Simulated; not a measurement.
Values are calculated unless marked as measured or tabulated.
Pu VI, configuration [Rn] 5f3 (the NIST ground configuration).

Code: a radial shooting solver on a logarithmic mesh with Libxc functionals. Model: Dirac Kohn-Sham, LDA (Slater exchange, Perdew-Wang correlation), spin-unpolarised, spherical densities, finite nucleus; open shells fill j = l - 1/2 first; Fermi nuclear charge, rms radius 5.8948 fm.

Energy parts (eV):
total: -806828.58
kinetic: 997885.60
electron-nucleus: -2086471.40
Hartree: 294847.66
exchange-correlation: -13090.45

Orbitals (lengths in bohr, moments of r in powers of bohr; r(max) is where P^2 peaks):
| orbital | occ. | eigenvalue (eV) | r(max) | small-component weight |
|---|---|---|---|---|
| 1s1/2 | 2 | -121841.6 | 0.007824 | 1.34e-01 |
| 2s1/2 | 2 | -22995.11 | 0.04703 | 3.17e-02 |
| 2p1/2 | 2 | -22225.38 | 0.03332 | 3.19e-02 |
| 2p3/2 | 4 | -17969.18 | 0.04252 | 2.67e-02 |
| 3s1/2 | 2 | -5890.674 | 0.1329 | 1.09e-02 |
| 3p1/2 | 2 | -5533.079 | 0.1227 | 1.09e-02 |
| 3p3/2 | 4 | -4547.054 | 0.1409 | 9.35e-03 |
| 3d3/2 | 4 | -3972.281 | 0.1081 | 9.25e-03 |
| 3d5/2 | 6 | -3774.417 | 0.1130 | 8.88e-03 |
| 4s1/2 | 2 | -1563.795 | 0.2952 | 3.99e-03 |
| 4p1/2 | 2 | -1400.379 | 0.2907 | 3.90e-03 |
| 4p3/2 | 4 | -1140.163 | 0.3260 | 3.31e-03 |
| 4d3/2 | 4 | -877.7409 | 0.3133 | 3.10e-03 |
| 4d5/2 | 6 | -830.1744 | 0.3233 | 2.96e-03 |
| 4f5/2 | 6 | -484.6460 | 0.2731 | 2.62e-03 |
| 4f7/2 | 8 | -472.0090 | 0.2775 | 2.56e-03 |
| 5s1/2 | 2 | -397.3241 | 0.6092 | 1.32e-03 |
| 5p1/2 | 2 | -332.3336 | 0.6248 | 1.23e-03 |
| 5p3/2 | 4 | -268.3527 | 0.6970 | 1.02e-03 |
| 5d3/2 | 4 | -172.2365 | 0.7480 | 8.26e-04 |
| 5d5/2 | 6 | -162.5886 | 0.7712 | 7.81e-04 |
| 6s1/2 | 2 | -104.5447 | 1.269 | 3.52e-04 |
| 6p1/2 | 2 | -84.1927 | 1.367 | 2.96e-04 |
| 6p3/2 | 4 | -71.8107 | 1.538 | 2.38e-04 |
| 5f5/2 | 3 | -59.6874 | 0.9482 | 4.22e-04 |
| 5f7/2 | 0 | -58.3446 | 0.9644 | 4.08e-04 |

The highest occupied level is 5f5/2 at -59.687 eV. Summed over all electrons, <r^2> = 43.22 bohr^2, which gives a Langevin (diamagnetic) susceptibility term of -34.2 x 10^-6 cm^3/mol.

Cost: the calculation behind this took 0.17 s on one thread (processor not recorded).
